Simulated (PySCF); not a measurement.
**Dipole moment and polarisability of Ga(SMe2)Et3**

Compound: Ga(SMe2)Et3, C8H21GaS.
Structure used (PBE0-D3(BJ)/def2-SVP), in Å, numbered top down from 1:
```xyz
31
C8H21GaS angstrom
Ga    -0.0329    0.1135   -0.6342
S     -0.0414   -0.0428    1.9311
C      1.2736    1.1182    2.3470
C      0.7793   -1.6209    2.2161
H      2.1730    0.9164    1.7489
H      1.5015    1.0699    3.4210
H      0.8959    2.1199    2.1009
H      1.6953   -1.6996    1.6140
H      1.0083   -1.7448    3.2838
H      0.0745   -2.4025    1.9022
C      1.9310   -0.0366   -1.0192
C      2.1921   -0.3521   -2.4924
H      2.3841   -0.8272   -0.3932
H      2.4430    0.9022   -0.7433
H      3.2668   -0.4402   -2.7306
H      1.7189   -1.3010   -2.7953
H      1.7848    0.4291   -3.1562
C     -0.8375    1.9417   -0.7607
C     -2.0838    2.2143    0.0757
H     -1.0639    2.1114   -1.8297
H     -0.0476    2.6765   -0.5210
H     -2.4706    3.2401   -0.0551
H     -2.9058    1.5262   -0.1774
H     -1.8963    2.0808    1.1552
C     -1.1079   -1.5395   -0.9723
C     -2.4908   -1.5969   -0.3314
H     -0.5018   -2.4099   -0.6607
H     -1.1980   -1.6430   -2.0692
H     -3.0232   -2.5419   -0.5386
H     -2.4440   -1.4917    0.7666
H     -3.1382   -0.7803   -0.6888
```

Level: PBE0/def2-SVPD (PySCF), static field, nuclei fixed, core orbitals frozen in the response. The polarisability tensor in these axes (au):

```
x   151.94  -0.62  -0.70
y    -0.62 149.99   1.11
z    -0.70   1.11 151.13
```

Problem. Give the principal values, the mean and the anisotropy Δα = √{½[(α1 − α2)² + (α2 − α3)² + (α1 − α3)²]}.

Solution. Principal values 149.30, 150.96 and 152.80 au; mean 151.02 au = 22.38 Å³ = 24.90 × 10⁻⁴⁰ C²·m²/J; Δα = 3.03 au (2 % of the mean).

Problem. What is the dipole moment, and where does it point?

Solution. (1.81, -0.47, 3.20) D, 3.71 D in size, pointing from the negative to the positive side. Measured along this direction, the outermost atoms are H20 at the negative end and H9 and H6 at the positive end.

Problem. Molar refractivity from α?

Solution. Lorentz–Lorenz: R = (4π/3)N_A α = 2.5225 cm³/(mol·Å³) × 22.38 Å³ = 56.5 cm³/mol, in the limit of long wavelengths.

Problem. Rayleigh depolarisation ratio (linearly polarised light, static tensor)?

Solution. ρ = 3Δα²/(45ᾱ² + 4Δα²) = 27.6/(1026322 + 36.8) = 2.69e-05.

Problem. Give the eigenvalues of the traceless quadrupole moment Θ = ½Σq(3rr − r²1), origin at the centre of nuclear charge.

Solution. -11.14, -0.25, 11.40 D·Å. The values depend on the origin, since the dipole doesn't vanish. The electronic extent ⟨r²⟩ about the same centre is 2549 bohr², a root-mean-square distance of 2.48 Å for the 116 electrons.

Geometry: PBE0-D3(BJ)/def2-SVP, one conformer, isolated molecule. The calculation is non-relativistic, for gallium too.

The run behind these numbers computed excited states as well. The run took 1.9 min wall, 4.1 min CPU (grids of density and orbitals included) on 2 threads, Intel Xeon 6975P-C (x86_64), shared host with 192 logical CPUs at a one-minute load of 48, and the process peaked at 3.0 GiB of memory.
